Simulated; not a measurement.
The numbers below are computed, except where a source is named.
In V, configuration [Ar] 3d10 4s1.5 4p6 4d9 5p0.5 (fractional occupations, a model configuration). Level of theory: scalar-relativistic Kohn-Sham, BLYP, spin-polarised, spherical densities, point nucleus; open shells are filled with parallel spins first (spin-orbit coupling, left out, can overturn this in heavy ions) (a radial shooting solver on a logarithmic mesh with Libxc functionals).

Normalised radial functions P(r) = r R(r), r in bohr:

r,4s down,4p down,4d up
0.004819,0.1867,0.0148,0.0002
0.007364,0.2401,0.0310,0.0005
0.01125,0.2820,0.0630,0.0017
0.0172,0.2790,0.1224,0.0054
0.02628,0.1807,0.2202,0.0165
0.04015,-0.0507,0.3482,0.0466
0.06086,-0.3480,0.4378,0.1173
0.093,-0.4653,0.3369,0.2584
0.1421,-0.0731,-0.0918,0.4529
0.2172,0.6019,-0.6029,0.5481
0.3318,0.5248,-0.4709,0.2716
0.5071,-0.6106,0.5077,-0.4151
0.7748,-1.2827,1.2022,-0.9911
1.184,-0.7407,0.8345,-0.9177
1.809,-0.1543,0.2353,-0.4450
2.765,-0.0091,0.0224,-0.1017
4.191,-0.0001,0.0005,-0.0080
6.404,0.0000,0.0000,-0.0001

4s down: eigenvalue -171.47 eV, 3 radial nodes at r = 0.0372, 0.149, 0.413 bohr, <r> = 0.840 bohr, 90 % of the charge inside 1.21 bohr. 4p down: eigenvalue -129.40 eV, 2 radial nodes at r = 0.132, 0.417 bohr, <r> = 0.907 bohr, 90 % of the charge inside 1.33 bohr. 4d up: eigenvalue -69.459 eV, 1 radial node at r = 0.400 bohr, <r> = 1.09 bohr, 90 % of the charge inside 1.67 bohr.

The run behind this took 0.3 s of wall time on one thread (processor not recorded).
